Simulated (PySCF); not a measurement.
Isomers of C7H18N2.

All values: PBE0/pcSseg-1 (PySCF) at GFN2-xTB geometries, gas phase, one conformer each.

(1) Rank by HOMO–LUMO gap, highest first.
A. `[CH3:1][N:2]([CH3:3])[N:4]([CH3:5])[C:6]([CH3:7])([CH3:8])[CH3:9]` with C1–N2–N4–C5 89° (tert-butyl trimethylhydrazine)
B. `[CH3:1][CH:2]([CH3:3])[NH:4][NH:5][C:6]([CH3:7])([CH3:8])[CH3:9]` with C1–C2–N4–N5 -167°, C2–N4–N5–C6 144°
C. `[CH3:1][CH2:2][N:3]([CH3:4])[N:5]([CH3:6])[CH:7]([CH3:8])[CH3:9]` with C1–C2–N3–C4 -170°, C2–N3–N5–C6 83°, N3–N5–C7–C8 168°
D. `[CH3:1][CH2:2][CH2:3][CH2:4][N:5]([CH3:6])[NH:7][CH2:8][CH3:9]` with C1–C2–C3–C4 69°, C2–C3–C4–N5 180°, C3–C4–N5–C6 -83°, C4–N5–N7–C8 78°, N5–N7–C8–C9 -176°

(2) Rank by the highest Hirshfeld charge on any atom, highest value first.
A. `[CH3:1][CH2:2][CH2:3][N:4]([CH3:5])[N:6]([CH3:7])[CH2:8][CH3:9]` with C1–C2–C3–N4 75°, C2–C3–N4–C5 -165°, C3–N4–N6–C7 81°, N4–N6–C8–C9 56°
B. `[CH3:1][N:2]([CH3:3])[N:4]([CH3:5])[C:6]([CH3:7])([CH3:8])[CH3:9]` with C1–N2–N4–C5 89° (tert-butyl trimethylhydrazine)
C. `[CH3:1][CH2:2][CH2:3][NH:4][N:5]([CH2:6][CH3:7])[CH2:8][CH3:9]` with C1–C2–C3–N4 180°, C2–C3–N4–N5 -64°, C3–N4–N5–C6 -86°, N4–N5–C6–C7 -71°, N4–N5–C8–C9 -160°

## Answers

(1) B (7.74 eV), C (7.49 eV), D (7.29 eV), A (7.16 eV).

(2) C (+0.094 e), B (+0.065 e), A (+0.045 e).

All values together:

```
           SMILES  μ (D)  HOMO (eV)  LUMO (eV)  lowest IAO charge (e)  highest IAO charge (e)  lowest Hirshfeld charge (e)  highest Hirshfeld charge (e)
      CCCCN(C)NCC   1.35      -5.88       1.41             -0.420 (C)              +0.240 (H)                 -0.120 (N/C)                    +0.103 (H)
    CCCN(C)N(C)CC   1.23      -6.10       1.42             -0.415 (C)              +0.148 (H)                   -0.127 (C)                    +0.045 (H)
  CC(C)NNC(C)(C)C   1.29      -6.52       1.22             -0.440 (C)              +0.218 (H)                   -0.132 (C)                    +0.098 (H)
  CCN(C)NC(C)(C)C   1.01      -5.88       1.28             -0.442 (C)              +0.216 (H)                   -0.131 (C)                    +0.095 (H)
      CCCNN(CC)CC   1.30      -6.13       1.28             -0.440 (C)              +0.216 (H)                   -0.127 (C)                    +0.094 (H)
    CCCN(NC)C(C)C   1.42      -6.15       1.33             -0.437 (C)              +0.214 (H)                   -0.128 (C)                    +0.096 (H)
      CCCN(CC)NCC   1.37      -6.13       1.26             -0.441 (C)              +0.210 (H)                   -0.128 (C)                    +0.093 (H)
CN(C)N(C)C(C)(C)C   0.91      -5.85       1.31             -0.435 (C)              +0.154 (H)                   -0.133 (C)                    +0.065 (C)
    CCCNNC(C)(C)C   1.26      -6.08       1.13             -0.435 (C)              +0.244 (H)                 -0.128 (N/C)                    +0.099 (H)
  CN(C)NCC(C)(C)C   1.29      -6.33       1.30             -0.420 (C)              +0.211 (H)                   -0.127 (C)                    +0.095 (H)
  CNN(C)CC(C)(C)C   1.65      -6.23       1.36             -0.418 (C)              +0.211 (H)                   -0.128 (C)                    +0.096 (H)
  CCN(C)N(C)C(C)C   1.09      -6.09       1.40             -0.421 (C)              +0.152 (H)                   -0.131 (C)                    +0.044 (H)
```

Conformers: `[CH3:1][CH2:2][CH2:3][CH2:4][N:5]([CH3:6])[NH:7][CH2:8][CH3:9]` with C1–C2–C3–C4 69°, C2–C3–C4–N5 180°, C3–C4–N5–C6 -83°, C4–N5–N7–C8 78°, N5–N7–C8–C9 -176°; `[CH3:1][CH2:2][CH2:3][N:4]([CH3:5])[N:6]([CH3:7])[CH2:8][CH3:9]` with C1–C2–C3–N4 75°, C2–C3–N4–C5 -165°, C3–N4–N6–C7 81°, N4–N6–C8–C9 56°; `[CH3:1][CH:2]([CH3:3])[NH:4][NH:5][C:6]([CH3:7])([CH3:8])[CH3:9]` with C1–C2–N4–N5 -167°, C2–N4–N5–C6 144°; `[CH3:1][CH2:2][N:3]([CH3:4])[NH:5][C:6]([CH3:7])([CH3:8])[CH3:9]` with C1–C2–N3–C4 63°, C2–N3–N5–C6 -127°; `[CH3:1][CH2:2][CH2:3][NH:4][N:5]([CH2:6][CH3:7])[CH2:8][CH3:9]` with C1–C2–C3–N4 180°, C2–C3–N4–N5 -64°, C3–N4–N5–C6 -86°, N4–N5–C6–C7 -71°, N4–N5–C8–C9 -160°; `[CH3:1][CH2:2][CH2:3][N:4]([NH:5][CH3:6])[CH:7]([CH3:8])[CH3:9]` with C1–C2–C3–N4 -178°, C2–C3–N4–N5 -68°, C3–N4–N5–C6 142°, C3–N4–C7–C8 49°; `[CH3:1][CH2:2][CH2:3][N:4]([CH2:5][CH3:6])[NH:7][CH2:8][CH3:9]` with C1–C2–C3–N4 180°, C2–C3–N4–C5 161°, C3–N4–C5–C6 60°, C3–N4–N7–C8 147°, N4–N7–C8–C9 -166°; `[CH3:1][N:2]([CH3:3])[N:4]([CH3:5])[C:6]([CH3:7])([CH3:8])[CH3:9]` with C1–N2–N4–C5 89°; `[CH3:1][CH2:2][CH2:3][NH:4][NH:5][C:6]([CH3:7])([CH3:8])[CH3:9]` with C1–C2–C3–N4 -74°, C2–C3–N4–N5 -179°, C3–N4–N5–C6 -105°; `[CH3:1][N:2]([CH3:3])[NH:4][CH2:5][C:6]([CH3:7])([CH3:8])[CH3:9]` with C1–N2–N4–C5 152°, N2–N4–C5–C6 -156°; `[CH3:1][NH:2][N:3]([CH3:4])[CH2:5][C:6]([CH3:7])([CH3:8])[CH3:9]` with C1–N2–N3–C4 80°, N2–N3–C5–C6 90°; `[CH3:1][CH2:2][N:3]([CH3:4])[N:5]([CH3:6])[CH:7]([CH3:8])[CH3:9]` with C1–C2–N3–C4 -170°, C2–N3–N5–C6 83°, N3–N5–C7–C8 168°.

Run times: 12 timed runs behind this (PBE0/pcSseg-1 NMR shielding; inputs of 27 atoms) took 46 s to 3.5 min of wall time each (median 2.6 min), on one thread of various Arm Neoverse and Intel Xeon processors (where recorded). Some hosts were shared with other jobs, which can slow a run.
